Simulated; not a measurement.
Calculated with an electronic-structure code (gas phase, PBE0-D4/def2-TZVP geometries, no zero-point term in ΔE). CCSD(T)/CBS is the MP2 limit (def2-TZVPP, def2-QZVPP) plus CCSD(T) − MP2 in def2-TZVPP, frozen cores. This one scheme is used for every species. Functionals use def2-TZVPP. B3LYP here is the variant with VWN-RPA as its local correlation; programs differ in this. One conformer a species, not always the lowest.

Consider the substitution at a C–Si bond: `NC(=O)[SiH3]` + NH₃ → `NC(N)=O` + SiH₄.

`NC(=O)[SiH3]`:

```xyz
9

N     0.027   -1.517    0.361
C    -0.531   -0.289    0.480
O    -1.505   -0.072    1.174
Si    0.250    1.178   -0.488
H    -0.379   -2.290    0.866
H     0.831   -1.678   -0.217
H    -0.789    1.722   -1.393
H     0.664    2.199    0.503
H     1.432    0.747   -1.286
```

NH₃:

Cartesian coordinates in Å:
```
N -0.020 -0.146 0.240
H 0.369 -0.706 -0.508
H -0.924 0.184 -0.074
H 0.574 0.668 0.341
```

`NC(N)=O`:

```xyz
8

N     0.926   -0.031    0.732
C    -0.370   -0.180    0.292
N    -0.567    0.206   -1.015
O    -1.258   -0.613    0.992
H     1.106   -0.493    1.607
H     1.669   -0.088    0.057
H    -1.538    0.283   -1.266
H     0.032    0.917   -1.398
```

SiH₄:

```xyz
5

Si    0.000    0.000    0.000
H    -1.021    0.848   -0.666
H    -0.076    0.196    1.470
H     1.351    0.383   -0.481
H    -0.254   -1.427   -0.323
```

```tsv
level	ΔE (kJ/mol)	difference from CCSD(T)/CBS
PBE-D4	-21.1	-0.3
B97M-V	-30.6	-9.8
r2SCANh-D4	-31.0	-10.2
ωB97X-V	-32.3	-11.5
B3LYP	-28.2	-7.4
r2SCANh	-31.5	-10.7
BHLYP	-38.0	-17.2
HF/def2-SVP	-67.8	-47.0
CCSD/def2-TZVPP	-30.1	-9.3
CCSD/CBS(def2)	-24.7	-3.9
CCSD(T)/CBS	-20.8	0
```

Largest T1 diagnostic among the species: 0.016.

From BLYP to BHLYP (50 % exact exchange), in def2-TZVPP and without D4, ΔE moves by −17.5 kJ/mol. At CCSD(T), def2-SVP lies −26.9 kJ/mol from the extrapolated value and def2-TZVPP −5.4 kJ/mol. Leaving LDA and LC-ωPBE aside and taking each functional with its dispersion term where it has one, the values, not all of them listed here, spread over 16.7 kJ/mol, from BHLYP-D4 to BLYP-D4. LDA lies −11.9 kJ/mol from PBE without D4.

CCSD(T)/CBS has its own doubt, a few kJ/mol and more with outer-core shells, so smaller differences from it don't rank the levels.

Wall-clock times of runs on species here (4 to 9 atoms): BLYP-D4/def2-TZVPP single point (4 runs), 0.46 to 2.3 s each on 2 to 4 threads; PBE-D4/def2-TZVPP single point (4 runs), 0.6 to 2.8 s each on 2 to 4 threads; LC-wPBE/def2-TZVPP single point (3 runs), 0.75 to 2.8 s each on 2 to 4 threads; wB97X-V/def2-TZVPP single point (4 runs), 1.9 to 8.5 s each on 2 to 4 threads; CCSD(T)/def2-QZVPP single point (2 runs), 10 to 12 s each on 2 threads; PBE0-D4/def2-TZVP vibrational analysis (4 runs), 7.5 s to 1.9 min each on 2 to 4 threads. They ran on AMD EPYC 7R13 or Arm Neoverse V1 (where recorded). Some hosts were shared, so the times are rough. The program was a development build.
